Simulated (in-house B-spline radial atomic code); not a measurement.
Ionisation energies along the 59-electron series, configuration [Kr] 4d10 4f13, as differences of self-consistent energies. NIST's values go from ground level to ground level; the uncertainty of those that are theory runs from under 0.1 % in few-electron ions to several per cent in heavy many-electron ones. Computed with a radial B-spline atomic code at the basis-set limit: non-relativistic Hartree-Fock, average of the configuration, point nuclei.

This level leaves out relativity, spin-orbit splitting included, which matters for heavy ions.

```
  ion  configuration after  ionisation energy (eV)  IE/(q+1)² (eV)  -ε less Coulomb ΔSCF (eV)  tabulated value (eV)    tabulated kind  computed minus tabulated (eV)
Hg21+       [Kr] 4d10 4f12                   628.6          1.2987                     4.0959                   590  tabulated theory                           38.6
Tl22+       [Kr] 4d10 4f12                   681.3           1.288                     4.1022                   640  tabulated theory                           41.3
Pb23+       [Kr] 4d10 4f12                   735.9          1.2776                     4.1088                   690  tabulated theory                           45.9
Bi24+       [Kr] 4d10 4f12                   792.3          1.2677                     4.1156                   750  tabulated theory                           42.3
Po25+       [Kr] 4d10 4f12                   850.5          1.2581                     4.1226                   800  tabulated theory                           50.5
At26+       [Kr] 4d10 4f12                   910.5          1.2489                     4.1295                   860  tabulated theory                           50.5
Rn27+       [Kr] 4d10 4f12                   972.2          1.2401                     4.1365                   920  tabulated theory                           52.2
Fr28+       [Kr] 4d10 4f12                  1035.8          1.2316                     4.1435                   980  tabulated theory                           55.8
Ra29+       [Kr] 4d10 4f12                       ?               ?                          ?                     ?  tabulated theory                              ?
Ac30+       [Kr] 4d10 4f12                       ?               ?                          ?                     ?  tabulated theory                              ?
Th31+       [Kr] 4d10 4f12                       ?               ?                          ?                     ?  tabulated theory                              ?
Pa32+       [Kr] 4d10 4f12                  1307.7          1.2008                     4.1704                  1220  tabulated theory                           87.7
 U33+       [Kr] 4d10 4f12                  1380.0          1.1938                     4.1769                  1290  tabulated theory                           90.0
Np34+       [Kr] 4d10 4f12                  1454.2          1.1871                     4.1832                  1360  tabulated theory                           94.2
Pu35+       [Kr] 4d10 4f12                  1530.0          1.1806                     4.1894                  1420  tabulated theory                          110.0
Am36+       [Kr] 4d10 4f12                  1607.7          1.1743                     4.1955                  1490  tabulated theory                          117.7
Cm37+       [Kr] 4d10 4f12                  1687.0          1.1683                     4.2014                  1560  tabulated theory                          127.0
```

(1) Fill in the row of Ra29+.

(2) Fill in the row of Ac30+.

(3) Fill in the row of Th31+.

## Answers

(1) ionisation energy (eV): 1101.1; IE/(q+1)² (eV): 1.2234; -ε less Coulomb ΔSCF (eV): 4.1504; tabulated value (eV): 1040; computed minus tabulated (eV): 61.1.

(2) ionisation energy (eV): 1168.2; IE/(q+1)² (eV): 1.2156; -ε less Coulomb ΔSCF (eV): 4.1571; tabulated value (eV): 1100; computed minus tabulated (eV): 68.2.

(3) ionisation energy (eV): 1237.0; IE/(q+1)² (eV): 1.2081; -ε less Coulomb ΔSCF (eV): 4.1638; tabulated value (eV): 1160; computed minus tabulated (eV): 77.0.

Timing: 34 timed runs behind this took 0.06 to 0.33 s of wall time each (median 0.09 s), on one thread (processor not recorded).
